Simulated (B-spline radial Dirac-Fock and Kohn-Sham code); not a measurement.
## The free francium atom: differential elastic cross section for electrons at 37.2 keV

Calculated with a B-spline atomic structure program, using relativistic (Dirac) partial waves in the static field of the Dirac-Fock atom with Furness-McCarthy exchange, without polarisation or absorption potentials.

| θ (°) | dσ/dΩ (a₀²/sr) | Sherman function |
| --- | --- | --- |
| 0 | 1110 | 0.000 |
| 10 | 1.01 | 0.000 |
| 20 | 0.119 | -0.004 |
| 30 | 0.0314 | 0.008 |
| 40 | 0.0120 | 0.045 |
| 50 | 0.00585 | 0.086 |
| 60 | 0.00338 | 0.087 |
| 70 | 0.00223 | 0.027 |
| 80 | 0.00163 | -0.084 |
| 90 | 0.00130 | -0.211 |
| 100 | 0.00112 | -0.318 |
| 110 | 0.00101 | -0.382 |
| 120 | 0.000950 | -0.399 |
| 130 | 0.000919 | -0.376 |
| 140 | 0.000905 | -0.324 |
| 150 | 0.000900 | -0.254 |
| 160 | 0.000899 | -0.174 |
| 170 | 0.000899 | -0.088 |
| 180 | 0.000899 | 0.000 |

The total elastic cross section is 1.86 a₀², the first transport cross section 0.0272 a₀² and the second, weighted with (3/2) sin²θ, 0.0524 a₀². The mean deflection is ⟨1 − cos θ⟩ = 0.0146, and 0.34 % of the collisions scatter beyond 90°.

On this grid of angles the cross section has a minimum near 160°.
